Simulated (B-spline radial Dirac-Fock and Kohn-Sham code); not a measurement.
**Fm³⁺: scattering cross sections and density moments**

System: Fm³⁺ in the configuration [Rn] 5f9 7s2 (not the ground configuration).

Level of theory: relativistic Hartree-Fock (Dirac-Fock) wave functions, averaged over the configuration; a B-spline atomic structure program.

* Sum of ⟨r⟩: 50.77 bohr
* Sum of ⟨r²⟩: 59.76 bohr²
* Sum of ⟨1/r⟩: 918.72 per bohr
* Langevin diamagnetic susceptibility: -47.3 × 10⁻⁶ cm³/mol
* Lamb shielding (α²/3)Σ⟨1/r⟩: 16310 ppm

Coherent scattering is the Thomson cross section weighted by f₀², without anomalous dispersion; incoherent scattering is Klein-Nishina weighted by S. The Lamb formula is the non-relativistic shielding expression. Electron correlation is left out.

```csv
hν (keV),coherent (b),incoherent (b),incoherent per electron (b)
1,6085,1.036,0.0107
2,5662,3.093,0.0319
5,4183,8.970,0.0925
8.0478,3086,13.82,0.142
10,2597,16.42,0.169
17.4793,1514,24.09,0.248
500,7.149,27.13,0.280
1000,1.912,20.20,0.208
```

Incoherent scattering overtakes coherent scattering between 17.4793 and 500 keV.

Values without a named source are computed, but for edge energies of neutral atoms, which are taken from tables.
